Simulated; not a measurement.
Zero-point energy: HF/6-31G* against CCSD(T) for 7 alkali and alkaline-earth species (kcal/mol; each level at its own relaxed geometries; where no basis is named, def2-TZVP; correlated levels with the program's default frozen cores; DFT functionals carry a dispersion term only where D3 is named).

| species | quantity | HF/6-31G* |
|---|---|---|
| Na(OH), singlet | harmonic zero-point energy | 7.55 |
| K(OH), singlet | harmonic zero-point energy | 7.74 |
| Li(Me), singlet | harmonic zero-point energy | 22.28 |
| CaH2, singlet | harmonic zero-point energy | 4.20 |
| Li(OH), singlet | harmonic zero-point energy | 8.34 |
| [Be(Me)]+, singlet | harmonic zero-point energy | 23.72 |
| MgHF, singlet | harmonic zero-point energy | 4.54 |

Q: In which direction, and by how much, should these HF/6-31G* values differ from CCSD(T)?

A: Over these rows HF/6-31G* lies above CCSD(T) in 7 and below it in 0. Mean signed difference +0.63 kcal/mol (median +0.34), mean absolute 0.63 kcal/mol. Range: +0.15 (Li(OH), singlet) to +1.58 ([Be(Me)]+, singlet); the mean absolute value is 6.0 % of the mean CCSD(T) value.

| species | quantity | HF/6-31G* | CCSD(T) | HF/6-31G* − CCSD(T) |
|---|---|---|---|---|
| Li(OH), singlet | harmonic zero-point energy | 8.34 | 8.18 | +0.15 |
| MgHF, singlet | harmonic zero-point energy | 4.54 | 4.34 | +0.19 |
| Na(OH), singlet | harmonic zero-point energy | 7.55 | 7.26 | +0.29 |
| CaH2, singlet | harmonic zero-point energy | 4.20 | 3.86 | +0.34 |
| K(OH), singlet | harmonic zero-point energy | 7.74 | 7.29 | +0.46 |
| Li(Me), singlet | harmonic zero-point energy | 22.28 | 20.90 | +1.38 |
| [Be(Me)]+, singlet | harmonic zero-point energy | 23.72 | 22.15 | +1.58 |

CCSD(T) is a level with limits of its own, so these are differences from it and not errors. Atoms up to krypton are treated without relativity. How the rows were picked: each rests on the lowest structure that CCSD(T) found for a species, here main-group singlets alone, and only if it has the bonds drawn (isomer and cluster sets apart). 7 such values of this class stand on points that pass the checks (modes over 15 cm⁻¹, clear bonding, no singlet with degenerate open orbitals and, where defined, T1 under 0.022 for singlets or 0.03 for open shells and <S²> within 0.1 of the pure value); d metals and atoms beyond krypton are not taken. For 7 of them HF/6-31G* reaches like points (same bonds, angles within 12°, torsions within 30°, angle sums at three-coordinate atoms within 8°) that pass too. All of them are shown. Differences are taken before rounding.
